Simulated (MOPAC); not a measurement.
Job for MOPAC: PM6 on BFH2 (SMILES BF), a point of a bond scan (R = 3.039 Å).

```
PM6 1SCF PRECISE CHARGE=0 THREADS=1
BFH2

B     -0.09665943 1    -0.34946881 1    -0.56788092 1
H     -1.20053317 1    -0.38394530 1    -1.01906350 1
H      0.84753501 1    -0.89230724 1    -1.05482534 1
F      0.33937717 1     1.22700637 1     1.99386462 1
```

It printed:

```
*******************************************************************************
 **                                                                           **
 **                              MOPAC v23.2.5                                **
 **                                                                           **
 *******************************************************************************
 ** MOPAC's Digital Object Identifier: https://doi.org/10.5281/zenodo.6511958 **
 **                                                                           **
 ** Please cite the open-source release paper for use of this MOPAC version:  **
 ** J. E. Moussa and J. J. P. Stewart (2026)                                  **
 ** MOPAC: An open-source semiempirical molecular orbital program             **
 ** J. Open Source Softw., 11(119), 8025, https://doi.org/10.21105/joss.08025 **
 *******************************************************************************

                              PM6 CALCULATION RESULTS

 *******************************************************************************
 *  PM6        - The PM6 Hamiltonian to be used
 *
 *
 *
 *                 CHARGE ON SYSTEM = 0
 *
 *
 *
 *  PRECISE    - TIGHTER CRITERIA TO BE USED
 *  1SCF       - DO 1 SCF AND THEN STOP
 *  THREADS=1  - MULTI-THREADING NOT USED
 *  T=         - A TIME OF 172800.0 SECONDS REQUESTED
 *  DUMP=N     - RESTART FILE WRITTEN EVERY 7200.0 SECONDS REQUESTED
 *******************************************************************************
PM6 1SCF PRECISE CHARGE=0 THREADS=1
 BFH2

   ATOM   CHEMICAL          X               Y               Z
  NUMBER   SYMBOL      (ANGSTROMS)     (ANGSTROMS)     (ANGSTROMS)

     1       B         -0.09665943  *  -0.34946881  *  -0.56788092  *
     2       H         -1.20053317  *  -0.38394530  *  -1.01906350  *
     3       H          0.84753501  *  -0.89230724  *  -1.05482534  *
     4       F          0.33937717  *   1.22700637  *   1.99386462  *



          CARTESIAN COORDINATES

    NO.       ATOM           X           Y           Z

     1         B         -0.0967     -0.3495     -0.5679
     2         H         -1.2005     -0.3839     -1.0191
     3         H          0.8475     -0.8923     -1.0548
     4         F          0.3394      1.2270      1.9939

 General Reference for PM6:
 "Optimization of Parameters for Semiempirical Methods V: Modification of NDDO Approximations
 and Application to 70 Elements", J. J. P. Stewart, J. Mol. Mod., 13, 1173-1213 (2007)
 URL: https://link.springer.com/article/10.1007/s00894-007-0233-4

           Empirical Formula: H2 B F  =     4 atoms



      MOLECULAR POINT GROUP   :   C2v


      RHF CALCULATION, NO. OF DOUBLY OCCUPIED LEVELS = 6


 -------------------------------------------------------------------------------
 PM6 1SCF PRECISE CHARGE=0 THREADS=1
 BFH2



     1SCF WAS SPECIFIED, SO BFGS WAS NOT USED
     SCF FIELD WAS ACHIEVED


                              PM6 CALCULATION
                                                       MOPAC v23.2.5 Linux




          FINAL HEAT OF FORMATION =         88.09827 KCAL/MOL =     368.60315 KJ/MOL


          COSMO AREA              =         81.89 SQUARE ANGSTROMS
          COSMO VOLUME            =         59.86 CUBIC ANGSTROMS

          IONIZATION POTENTIAL    =          8.503719 EV
          HOMO LUMO ENERGIES (EV) =         -8.504 -2.841
          NO. OF FILLED LEVELS    =          6
          MOLECULAR WEIGHT        =         31.8242         POINT GROUP:  C2v

          MOLECULAR DIMENSIONS (Angstroms)

            Atom       Atom       Distance
            F     4    H     3     3.74756
            H     3    H     2     2.02512
            B     1    F     4     0.00000


          SCF CALCULATIONS        =          1





   ATOM   CHEMICAL          X               Y               Z
  NUMBER   SYMBOL      (ANGSTROMS)     (ANGSTROMS)     (ANGSTROMS)

     1       B         -0.09665943  *  -0.34946881  *  -0.56788092  *
     2       H         -1.20053317  *  -0.38394530  *  -1.01906350  *
     3       H          0.84753501  *  -0.89230724  *  -1.05482534  *
     4       F          0.33937717  *   1.22700637  *   1.99386462  *

                             CARTESIAN COORDINATES

   1    B       -0.096659430    -0.349468810    -0.567880920
   2    H       -1.200533170    -0.383945300    -1.019063500
   3    H        0.847535010    -0.892307240    -1.054825340
   4    F        0.339377170     1.227006370     1.993864620


           Empirical Formula: H2 B F  =     4 atoms



      MOLECULAR POINT GROUP   :   C2v


                  EIGENVALUES
 -30.96136 -18.74476 -14.26312  -9.26441  -9.26363  -8.50372  -2.84057  -1.87691
   1.57973   3.74328


              NET ATOMIC CHARGES AND DIPOLE CONTRIBUTIONS

  ATOM NO.   TYPE          CHARGE      No. of ELECS.   s-Pop       p-Pop
    1          B           0.882161        2.1178     1.13976     0.97808
    2          H          -0.008421        1.0084     1.00842
    3          H          -0.008421        1.0084     1.00842
    4          F          -0.865320        7.8653     1.99994     5.86538
 DIPOLE           X         Y         Z       TOTAL
 POINT-CHG.    -1.806    -6.529   -10.609    12.588
 HYBRID         0.152     0.549     0.893     1.059
 SUM           -1.654    -5.980    -9.717    11.529


          ATOMIC ORBITAL ELECTRON POPULATIONS

     Atom    s        px        py        pz
    1  B   1.13976   0.77128   0.09114   0.11566
    2  H   1.00842
    3  H   1.00842
    4  F   1.99994   1.99721   1.96370   1.90447

 **********************
 *                    *
 * JOB ENDED NORMALLY *
 *                    *
 **********************




 == MOPAC DONE ==
```

The run finished.

Cost: roughly 0.020 core-seconds.
